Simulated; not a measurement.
Species: Pu79+. Configuration: [Ne] 3s2 3p3.

All-electron calculation, scalar-relativistic Kohn-Sham, LDA (Slater exchange, VWN5 correlation), spin-polarised, spherical densities, finite nucleus; open shells are filled with parallel spins first (spin-orbit coupling, left out, can overturn this in heavy ions); Fermi nuclear charge, rms radius 5.8948 fm. Program: a radial shooting solver on a logarithmic mesh with Libxc functionals.

Energy parts (eV):
part                       energy
total                  -576518.81
kinetic                 717883.17
electron-nucleus      -1332908.31
Hartree                  44153.66
exchange-correlation     -5647.32

Orbitals (lengths in bohr, moments of r in powers of bohr; r(max) is where P^2 peaks):
| orbital | occ. | eigenvalue (eV) | <1/r> | r(max) |
|---|---|---|---|---|
| 1s up | 1 | -129592.3 | 127.3 | 0.007823 |
| 1s down | 1 | -129575.3 | 127.4 | 0.007823 |
| 2s up | 1 | -30235.76 | 30.34 | 0.04654 |
| 2s down | 1 | -30221.46 | 30.34 | 0.04655 |
| 2p up | 3 | -26246.27 | 25.07 | 0.03988 |
| 2p down | 3 | -26228.57 | 25.07 | 0.03989 |
| 3s up | 1 | -12133.83 | 11.99 | 0.1272 |
| 3s down | 1 | -12087.92 | 11.98 | 0.1271 |
| 3p up | 3 | -10987.11 | 10.50 | 0.1285 |
| 3p down | 0 | -10941.50 | 10.50 | 0.1285 |
| 3d up | 0 | -10225.29 | 9.720 | 0.1029 |
| 3d down | 0 | -10185.35 | 9.730 | 0.1027 |
| 4s up | 0 | -6418.703 | 6.275 | 0.2542 |
| 4s down | 0 | -6399.506 | 6.257 | 0.2547 |

The highest occupied level is 3p up at -10987.1 eV. The spin density at the nucleus is -501.5 e/bohr^3 (1s -574.7, 2s -39.1, 3s 112.3). The density falls to 0.001 e/bohr^3 at r = 0.43 bohr. The electron density at the nucleus is 7.965e+06 e/bohr^3 (large components only).

The calculation behind this took 0.12 s (wall time) on one thread (processor not recorded).
